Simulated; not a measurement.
A structure relaxed at PBE0-D4/def2-TZVP, charge 0, multiplicity 1:

Cartesian coordinates in Å:
```
F -1.227 0.561 1.504
C -0.571 -0.484 0.935
O -0.541 -0.337 -0.455
C 0.489 0.369 -0.972
F 1.666 -0.220 -0.726
F 0.317 0.433 -2.278
F 0.563 1.605 -0.484
H 0.438 -0.531 1.351
H -1.135 -1.396 1.127
```

Problem. Give its formula and SMILES.

Solution. C2H2F4O, `FCOC(F)(F)F`.

Problem. Summarise the bond lengths by kind.

Solution. 4 × C–F 1.319 to 1.359 Å; 2 × C–O 1.351 to 1.398 Å; 2 × C–H 1.089 to 1.093 Å.

Computed with an electronic-structure code.

Wall time of a run on this molecule: PBE0-D4/def2-TZVP vibrational analysis, 2.3 min. It ran on 4 threads of Arm Neoverse V1. Shared host; development build.
